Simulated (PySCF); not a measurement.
**Finite-field polarisability of N⁺ (nitrogen, charge +1)**

[He] 2s2 2p2, high-spin 3P determinant. Computed with PySCF 2.14 in x2c-QZVPPall with one added diffuse shell each of s, p, d, f type (8s5p4d3f1g, 73 functions), with the spin-free X2C one-electron Hamiltonian (Gaussian nucleus). Frozen: 1s2. Energy changes in a uniform field (μhartree):

```
axis  F (au)        HF       MP2      CCSD   CCSD(T)
   x  0.0071  -100.474   -90.453   -91.955   -92.052
   x  0.0142  -401.888  -361.926  -367.879  -368.264
   y  0.0072  -100.747   -96.354   -95.329   -95.362
   y  0.0144  -403.037  -385.494  -381.398  -381.530
```

By symmetry the remaining axis equals y.

(1) Derive α along x at CCSD(T) from the two fields.

(2) And the mean polarisability at each level?

## Answers

(1) With ΔE = −αF²/2 − γF⁴/24, α = −(16 ΔE(F) − ΔE(2F))/(6F²) = 3.652 bohr³.

(2) The components xx, yy, zz at CCSD(T) are 3.652, 3.679, 3.679, the third axis being equal by symmetry to one of the two computed. Means: HF 3.920, MP2 3.674, CCSD 3.668, CCSD(T) 3.670 bohr³.
